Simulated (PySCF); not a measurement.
## How methods differ on the ionisation energy of U⁸⁰⁺

U⁸⁰⁺ [Ne] 3s2 (1S) → U⁸¹⁺ [Ne] 3s1 (2S), as a difference of total energies. Computed with PySCF 2.14 in an even-tempered Gaussian basis (16 s from 30 bohr⁻², ratio 2.5; 12 p from 38 bohr⁻², ratio 2.5; 4 d from 140 bohr⁻², ratio 2.7; 4 f from 210 bohr⁻², ratio 2.7), with the spin-free X2C one-electron Hamiltonian (Gaussian nucleus). Correlated levels: outer shells: 1s2 frozen; virtual orbitals above 40 to 60 times the deepest correlated orbital energy dropped. The calculations carry no spin-orbit coupling.

```json
{"method": "UHF", "ionisation energy (eV)": "11999.9"}
{"method": "LDA", "ionisation energy (eV)": "12005.6"}
{"method": "PBE", "ionisation energy (eV)": "12013.2"}
{"method": "PBE0", "ionisation energy (eV)": "12010.1"}
{"method": "r2SCAN", "ionisation energy (eV)": "11999.4"}
{"method": "r2SCANh", "ionisation energy (eV)": "11999.6"}
{"method": "B3LYP", "ionisation energy (eV)": "12009.9"}
{"method": "MP2 (outer shells)", "ionisation energy (eV)": "12002.9"}
{"method": "SCS-MP2 (outer shells)", "ionisation energy (eV)": "12003.2"}
```

Problem. How much does correlation contribute at MP2 (outer shells)?

Solution. 12002.9 − (11999.9) = 3.0 eV, measured against UHF.

Breit and QED terms and the two-electron picture change are absent.

For comparison: 11990 ± 150 eV (theoretical estimate listed by NIST; NIST Atomic Spectra Database, ionization energies).
